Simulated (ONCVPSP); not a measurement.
protactinium (Pa), ONCV: configuration errors across variants

| Item | Value |
| --- | --- |
| Element | protactinium |
| Generator | ONCVPSP 4.0.1 |
| Type | optimised norm-conserving Vanderbilt (ONCV) |
| Functional | LDA (Perdew-Zunger) |
| Relativity | scalar-relativistic |
| Frozen core | [Xe] 4f14 5d10 |
| Valence charge | 13 |
| Reference configuration | 5f2 6s2 6p6 6d1 7s2 |
| Partial waves | 6s+7s: rc 2.25 bohr, ncon 4, nbas 7, qcut 5.2 1/bohr, 3 projectors, debl 2.8 Ha; 6p: rc 2.75 bohr, ncon 3, nbas 8, qcut 5.5 1/bohr, 3 projectors, debl 2.8 Ha; 6d: rc 3.00 bohr, ncon 3, nbas 7, qcut 3.5 1/bohr, 2 projectors, debl 0.5 Ha; 5f: rc 2.00 bohr, ncon 5, nbas 9, qcut 9.9 1/bohr, 2 projectors, debl 3.3 Ha |
| Local potential | polynomial inside 1.85 bohr (lpopt 5, dvloc0 2 Ha) |
| Core correction | none |

All-electron excitation energies from the reference (eV): (1) 5f2 6s2 6p6 6d1 7s1 6.806; (2) 5f2 6s2 6p6 6d1 7s0 18.923; (3) 5f2 6s2 6p6 6d0 7s2 5.554.

1 further variants failed, have other tests or too few solved ones, and are left out.

Errors AE − PS in meV (a dash: test not solved or not reliable):

| change | (1) | (2) | (3) | bound ghosts | GHOST(+) flags above zero |
| --- | --- | --- | --- | --- | --- |
| base | -3.5 | -9.3 | -4.4 | none | s |
| f: qcut 13.9 | -3.3 | -8.3 | -6.6 | none | s |
| core correction Teter function, fcfact 3.5, rcfact 1.2 | -3.6 | -9.8 | -5.4 | none | s |
| d: qcut 4 | -3.5 | -9.3 | -4.7 | none | s |
| s: qcut 5.3; p: qcut 5.6; d: qcut 3.6; f: qcut 10.1 | -3.5 | -9.3 | -4.5 | none | s |
| p: rc 4.02 | -3.6 | -9.9 | -4.3 | none | s, p |
| f: debl 0.65 | -3.5 | -9.3 | -4.4 | none | s |
| p: nproj 2 | -3.5 | -9.3 | -4.3 | none | s |
| p: rc 3.56 | -3.5 | -9.3 | -4.4 | none | s |

Problem. Give the same row for: local potential polynomial inside 1.60 bohr (lpopt 4, dvloc0 1 Ha).

Solution. -3.5, -9.4, -4.4; bound ghosts: none; GHOST(+) flags above zero: s, p.

Timing: 10 timed runs behind this took 5.8 to 7.1 s of wall time each (median 6.3 s), on one thread (processor not recorded).
